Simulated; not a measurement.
Reactions of `[SiH3][SiH2][NH][GeH3]`.

Gas-phase electronic energies from the program, PBE0-D4/def2-TZVP geometries. CCSD(T)/CBS is the MP2 limit (def2-TZVPP, def2-QZVPP) plus CCSD(T) − MP2 in def2-TZVPP, frozen cores. This one scheme is used for every species. Open shells (•) are unrestricted, without spin–orbit coupling. For Br, Ge outer-core shells are correlated without core-valence functions, which leaves a few kJ/mol of doubt a bond. Scalar relativity is left out up to krypton. Each species was taken in one conformer, which may not be the lowest.

| reaction | CCSD/CBS(def2) (kJ/mol) | CCSD(T)/CBS(def2) (kJ/mol) |
| --- | --- | --- |
| `[SiH3][SiH2][NH][GeH3]` + `O[SiH](O)F` → `O[SiH](F)[O][GeH3]` + `N[SiH2][SiH3]` | -30 | -28 |
| `[SiH3][SiH2][NH][GeH3]` + `O[Si]Br` → `[SiH3]O[Si]Br` + `[SiH3][NH][GeH3]` | -104 | -100 |
| `[SiH3][SiH2][NH][GeH3]` + `OCBCl` → `ClBC[O][GeH3]` + `N[SiH2][SiH3]` | -3 | -2 |
| `[SiH3][SiH2][NH][GeH3]` + `C=CCN` → `C=CCN[SiH3]` + `[SiH3][NH][GeH3]` | -55 | -53 |
| `[SiH3][SiH2][NH][GeH3]` + `BN[SiH2]Cl` → `BN([SiH2][SiH3])[SiH2]Cl` + `[NH2][GeH3]` | 15 | 12 |
| `[SiH3][SiH2][NH][GeH3]` + CH₃OH → `CO[SiH2][NH][GeH3]` + SiH₄ | -116 | -114 |
| `[SiH3][SiH2][NH][GeH3]` + HCl → `[SiH3][SiH2]Cl` + `[NH2][GeH3]` | -40 | -39 |
| `[SiH3][SiH2][NH][GeH3]` → `[NH][GeH3]`• + `[SiH2][SiH3]`• | 442 | 451 |
| `[SiH3][SiH2][NH][GeH3]` + `[SiH3]P` → `[SiH3]P[SiH3]` + `[SiH3][NH][GeH3]` | -30 | -31 |
| `[SiH3][SiH2][NH][GeH3]` + `CN[SiH2]F` → `C[N]([GeH3])[SiH2]F` + `N[SiH2][SiH3]` | 3 | 1 |

Largest T1 diagnostic: 0.015, for `[SiH2][SiH3]`•.

Wall times of runs on species here (2 to 15 atoms): PBE0-D4/def2-TZVPP single point (25 runs), 0.2 to 15 s each on 2 to 4 threads, plus one NVIDIA H100 GPU for 3 of the runs; PBE0-D4/def2-TZVP vibrational analysis (21 runs), 1.5 s to 4.2 min each on 2 to 4 threads, plus one NVIDIA H100 GPU for one of the runs. They ran on various AMD EPYC, Arm Neoverse and Intel Xeon processors (where recorded). Some hosts and some GPUs were shared with other jobs. The program was a development build.
